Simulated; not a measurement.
Reactions of C₃H₆BF (`CC1CB1F`).

Calculated with an electronic-structure code (gas phase, PBE0-D4/def2-TZVP geometries, no zero-point term in ΔE). CCSD(T)/CBS is the MP2 limit (def2-TZVPP, def2-QZVPP) plus CCSD(T) − MP2 in def2-TZVPP, frozen cores. This one scheme is used for every species, atoms too. Functionals use def2-TZVPP. B3LYP here is the variant with VWN-RPA as its local correlation; programs differ in this. No spin–orbit coupling; open shells (•) take unrestricted orbitals. Spin–orbit coupling would lower the free atoms: a little for B, C, F. def2 core potentials past Kr. For Br, Y outer-core shells are correlated without core-valence functions, so the limit isn't a true one: a few kJ/mol of doubt a bond, and 10 to 20 or more in all where bonds break to atoms. Scalar relativity is left out up to krypton. Each species was taken in one conformer, which may not be the lowest.

```csv
reaction,CCSD/CBS(def2) (kJ/mol),B3LYP-D4 (kJ/mol)
`CC1CB1F` → `B/C(C)=C/F`,122,108
`CC1CB1F` + HCl → `FB1CC1Cl` + CH₄,24,16
`CC1CB1F` → B• + 3 C• + F• + 6 H•,4435,4515
`CC1CB1F` → `FB1CC1` + `[CH2]` (triplet),424,427
`CC1CB1F` → `FC1BCC1`,152,156
`CC1CB1F` + `[NH2][Y]([NH2])[OH]` → `CC1CB1O` + `[NH2][Y]([NH2])[F]`,-60,-65
`CC1CB1F` + `[NH2][Al]([F])[Br]` → `C[NH][Al]([F])[Br]` + `FB1CC1`,43,38
`CC1CB1F` + H₂O → `OC1CB1F` + CH₄,57,44
`CC1CB1F` + `CCOCF` → `CCCOCF` + `FB1CC1`,3,3
`CC1CB1F` + H₂ → `CC1BC1` + H–F,97,110
```

Question: Give the CCSD(T)/CBS values in the same order. (An estimate is asked.)

Answer: the program gave: 119, 22, 4495, 435, 150, -61, 44, 57, 3, 100 kJ/mol.

Largest T1 diagnostic: 0.014, for B•.

Wall times of runs on species here (2 to 15 atoms): CCSD(T)/def2-QZVPP single point (6 runs), 0.15 to 5.5 s each on 2 threads; CCSD(T)/def2-TZVPP single point (20 runs), 0.1 s to 2.6 min each on 2 to 4 threads, plus one NVIDIA H100 GPU for one of the runs. They ran on various AMD EPYC and Arm Neoverse processors (where recorded). Some hosts and some GPUs were shared, so the times are rough. The program was a development build.
